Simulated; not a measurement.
SiHMe2(SiMe3) (C₅H₁₆Si₂), relaxed as a singlet with RKS r2SCAN-D4/def2-SVP, starting from the GFN2-xTB geometry. Force threshold 0.02 eV/Å.

Start:

Cartesian coordinates in Å:
```
Si 1.4138 -0.3819 -0.1535
H 2.0808 -0.6905 -1.4386
C 2.4021 1.0463 0.6362
H 3.4517 0.7926 0.7545
H 2.0152 1.2997 1.6192
H 2.3498 1.9419 0.0245
C 1.6412 -1.9200 0.9522
H 1.1585 -2.7892 0.5157
H 1.2083 -1.7673 1.9367
H 2.6903 -2.1645 1.0915
Si -0.8466 0.1770 -0.3800
C -1.9007 -1.3513 -0.8422
C -1.5793 0.9001 1.2361
C -1.1002 1.4877 -1.7501
H -2.9507 -1.0983 -0.9605
H -1.8350 -2.1198 -0.0777
H -1.5636 -1.7916 -1.7759
H -1.5028 0.1915 2.0559
H -1.0556 1.8031 1.5362
H -2.6296 1.1556 1.1234
H -0.5588 2.4016 -1.5238
H -0.7414 1.1266 -2.7092
H -2.1474 1.7507 -1.8705
```

```
         step  energy (eV)  largest force component (eV/Å)  SCF passes
            1  -21189.2944                           0.936          18
            2  -21189.4018                           0.365          18
            3  -21189.4212                           0.141          18
            4  -21189.4226                           0.026          19
            5  -21189.4230                           0.002          19
            6  -21189.4235                           0.014          18
            7  -21189.4241                           0.035          17
            8  -21189.4244                           0.035          18
            9  -21189.4248                           0.020          18
10 (rejected)  -21189.4248                           0.037          18
           11  -21189.4249                           0.008          19
```

Force components are those of the run's own axes.

End:

```xyz
23

Si    1.393   -0.419   -0.125
H     1.949   -0.868   -1.450
C     2.398    1.071    0.468
H     3.462    0.811    0.591
H     2.027    1.434    1.440
H     2.339    1.908   -0.248
C     1.578   -1.844    1.108
H     1.036   -2.742    0.769
H     1.178   -1.563    2.097
H     2.637   -2.121    1.240
Si   -0.874    0.160   -0.389
C    -1.871   -1.341   -0.960
C    -1.556    0.756    1.273
C    -1.052    1.550   -1.660
H    -2.937   -1.082   -1.080
H    -1.809   -2.167   -0.232
H    -1.507   -1.722   -1.929
H    -1.480   -0.026    2.046
H    -1.013    1.643    1.640
H    -2.621    1.032    1.183
H    -0.496    2.451   -1.353
H    -0.671    1.242   -2.648
H    -2.110    1.836   -1.782
```

By distances, no bond broke or formed. The bond that changes most is Si1–H2, from 1.48 to 1.50 Å (atoms count from 1).

The force fell under the threshold at step 5, but the optimiser went on. No frequencies were taken in this run, so the end may be a saddle point.

Run time 34 s (4 threads of Arm Neoverse V2 on a shared host).
